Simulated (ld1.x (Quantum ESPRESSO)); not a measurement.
## Configuration tests for Pm (Z = 61) (TM)

```
Element                 : Pm (Z = 61)
Generator               : ld1.x (Quantum ESPRESSO) 7.5
Type                    : norm-conserving Troullier–Martins (Kleinman–Bylander form)
Functional              : PW91
Relativity              : scalar-relativistic
Frozen core             : [Kr] 4d10
Valence charge          : 15
Reference configuration : 4f5 5s2 5p6 5d0 6s1 6p0 (charge +1)
Partial waves           : 5s (bound): rc 1.60 bohr; 5d (bound, empty): rc 2.15 bohr; 4f (bound): rc 1.25 bohr; 5p (bound): rc 1.75 bohr
Local potential         : the p channel
Core correction         : a·sin(br)/r model core, default radius (core density twice the valence density)
```

Occupied shells without a wave of their own: 6s. They enter only through the test configuration that unscreens the potential, and ld1.x also counts them in the model core charge.

Energies are relative to the spin-unpolarised reference configuration 4f5 5s2 5p6 5d0 6s1 6p0; without spin polarisation the order of configurations can differ from experiment. Not all tests gave a result: 2 of 7 tests not solved or not reliable. Left out of the table: 4f5 5s2 5p6 5d0 6s0 6p2 (solver errors, printed error -11.3 eV); 4f6 5s2 5p6 5d0 6s0 6p0 (all-electron atom not converged, printed error +19.9 eV).

ld1.x takes every shell without a wave as core, so the model core holds the 6s electrons as well and exchange and correlation see them twice. This cancels in the reference configuration, but the file is broken for other ones, and its errors say nothing about a proper core correction.

```json
{"valence configuration": "4f5 5s2 5p6 5d0 6s2 6p0", "charge": "0", "ΔE all-electron (eV)": "-5.907", "error AE − PS (meV)": "+71"}
{"valence configuration": "4f5 5s2 5p6 5d0 6s0 6p0", "charge": "+2", "ΔE all-electron (eV)": "10.976", "error AE − PS (meV)": "-409"}
{"valence configuration": "4f4 5s2 5p6 5d0 6s0 6p0", "charge": "+3", "ΔE all-electron (eV)": "34.266", "error AE − PS (meV)": "-886"}
{"valence configuration": "4f5 5s2 5p5 5d0 6s2 6p0", "charge": "+1", "ΔE all-electron (eV)": "21.653", "error AE − PS (meV)": "+272"}
{"valence configuration": "4f4 5s2 5p6 5d1 6s1 6p0", "charge": "+1", "ΔE all-electron (eV)": "2.948", "error AE − PS (meV)": "-162"}
```

Levels in the configuration 4f5 5s2 5p5 5d0 6s2 6p0:

```csv
level,all-electron (eV),pseudo (eV)
4f,-12.809,-12.288
5s,-52.401,-52.076
5p,-32.735,-32.458
6s,-9.821,-9.913
```

These tests converged, but a pseudo level misses the all-electron one widely, so the file describes the atom poorly there or has found another state: 4f5 5s2 5p6 5d0 6s0 6p0: empty 6p by 6.9 eV; 4f4 5s2 5p6 5d0 6s0 6p0: empty 6p by 11.8 eV; 4f5 5s2 5p5 5d0 6s2 6p0: empty 6p by 4.3 eV; 4f4 5s2 5p6 5d1 6s1 6p0: empty 6p by 3.9 eV.

The calculation behind this took 3.3 s of wall time on one thread (processor not recorded).
